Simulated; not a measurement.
Reaction (redistribution): `OC(F)[SiH2]S` + `CS[SiH2]BCl` → `CS[SiH2][SiH2]S` + `OC(F)BCl`

Isolated molecules relaxed with PBE0-D4/def2-TZVP; ΔE leaves out vibrations. CCSD(T)/CBS adds triple-zeta CCSD(T) − MP2 to the extrapolated MP2 energy (def2 sets, frozen cores). Functionals use def2-TZVPP. B3LYP here is the variant with VWN-RPA as its local correlation; programs differ in this. One conformer a species, not always the lowest.

| level | ΔE (kJ/mol) | difference from CCSD(T)/CBS |
| --- | --- | --- |
| PBE-D4 | -32.6 | -3.0 |
| r2SCAN-D4 | -30.2 | -0.6 |
| PBE0-D4 | -34.0 | -4.4 |
| B3LYP-D4 | -30.8 | -1.2 |
| ωB97X-V | -28.0 | 1.6 |
| ωB97M-V | -26.5 | 3.1 |
| B2PLYP | -28.5 | 1.1 |
| PBE | -30.3 | -0.7 |
| r2SCAN | -29.5 | 0.1 |
| PBE0 | -31.8 | -2.2 |
| B3LYP | -27.1 | 2.5 |
| HF/def2-TZVPP | -29.2 | 0.4 |
| MP2/def2-TZVPP | -31.1 | -1.5 |
| SCS-MP2/def2-TZVPP | -28.9 | 0.7 |
| CCSD/def2-TZVPP | -29.4 | 0.2 |
| CCSD(T)/def2-TZVPP | -29.7 | -0.1 |
| HF/def2-QZVPP | -28.7 | 0.9 |
| MP2/def2-QZVPP | -30.8 | -1.2 |
| SCS-MP2/def2-QZVPP | -28.8 | 0.8 |
| HF/CBS(def2) | -28.6 | 1.0 |
| MP2/CBS(def2) | -31.0 | -1.4 |
| CCSD/CBS(def2) | -29.3 | 0.3 |
| CCSD(T)/CBS | -29.6 | 0 |

Largest T1 diagnostic among the species: 0.013.

The D4 term adds −3.6 kJ/mol with B3LYP and −2.2 kJ/mol with PBE0; it sums over pairs of atoms, weighted by their polarisabilities, and B3LYP, whose exchange is more repulsive, gets the larger term.

CCSD(T)/CBS has its own doubt, a few kJ/mol and more with outer-core shells, so smaller differences from it don't rank the levels.

Wall times of runs on species here (8 to 13 atoms): PBE-D4/def2-TZVPP single point (4 runs), 2 to 7 s each; r2SCAN-D4/def2-TZVPP single point (4 runs), 4 to 12 s each; MP2/def2-QZVPP single point (4 runs), 17 to 88 s each; CCSD(T)/def2-TZVPP single point (4 runs), 2.1 to 15 min each. They ran on 2 to 4 threads of various Arm Neoverse and Intel Xeon processors. The hosts were shared, and the program was a development build.
